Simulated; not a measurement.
All-electron atom: Ni2+ in [Ar] 3d8. All-electron calculation, non-relativistic Kohn-Sham, LDA (Slater exchange, VWN5 correlation), spin-polarised, spherical densities, point nucleus; open shells are filled with parallel spins first. Program: a radial shooting solver on a logarithmic mesh with Libxc functionals.

X-ray form factor f0, the Fourier transform of the density (f0(0) = 26):

| sin(theta)/lambda (1/angstrom) | f0 (electrons) |
|---|---|
| 0.05 | 25.712 |
| 0.1 | 24.889 |
| 0.15 | 23.644 |
| 0.2 | 22.117 |
| 0.25 | 20.449 |
| 0.3 | 18.753 |
| 0.4 | 15.575 |
| 0.5 | 12.926 |
| 0.6 | 10.879 |
| 0.8 | 8.281 |
| 1 | 6.917 |
| 1.25 | 5.894 |
| 1.5 | 5.066 |
| 2 | 3.577 |

Time and hardware: the calculation behind this needed 0.18 s of wall time on one thread (processor not recorded).
